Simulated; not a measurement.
Isomers of CH$_{6}$BClSi$_{2}$, relaxed with PBE0-D4/def2-TZVP; electronic energies, one conformer each and not always the lowest. Functionals use def2-TZVPP; CBS adds triple-zeta CCSD(T) − MP2 to the MP2 limit of def2-TZVPP and def2-QZVPP.

(1) Order them by energy at frozen-core CCSD(T)/CBS, lowest first. (Estimate.)
A. `Cl[SiH]1CB[SiH2]1`
B. `ClC1B[SiH2][SiH2]1`
C. `ClB[SiH]1C[SiH2]1`
D. `ClC1[SiH2]B[SiH2]1`

(2) How do PBE0-D4, r2SCAN-D4, MP2/CBS(def2), ωB97M-V place them (kcal/mol, against `Cl[SiH]1CB[SiH2]1`)? (An estimate is asked.)

Results:

(1) A (0.0 kcal/mol), C (17.7 kcal/mol), B (39.1 kcal/mol), D (46.1 kcal/mol).

(2) Computed: 
```
              isomer  PBE0-D4  r2SCAN-D4  MP2/CBS(def2)  ωB97M-V
`ClC1B[SiH2][SiH2]1`     38.2       38.6           40.2     39.4
 `ClB[SiH]1C[SiH2]1`     17.7       16.5           18.5     18.3
`ClC1[SiH2]B[SiH2]1`     45.7       46.8           45.9     46.2
```

Wall times of runs on species here (11 atoms): PBE0-D4/def2-TZVPP single point (4 runs), 3.7 to 5.5 s each; PBE0-D4/def2-TZVP vibrational analysis, 3.8 min. They ran on 4 threads of Arm Neoverse V1 or Arm Neoverse V2 (where recorded). Some hosts were shared, and the program was a development build.
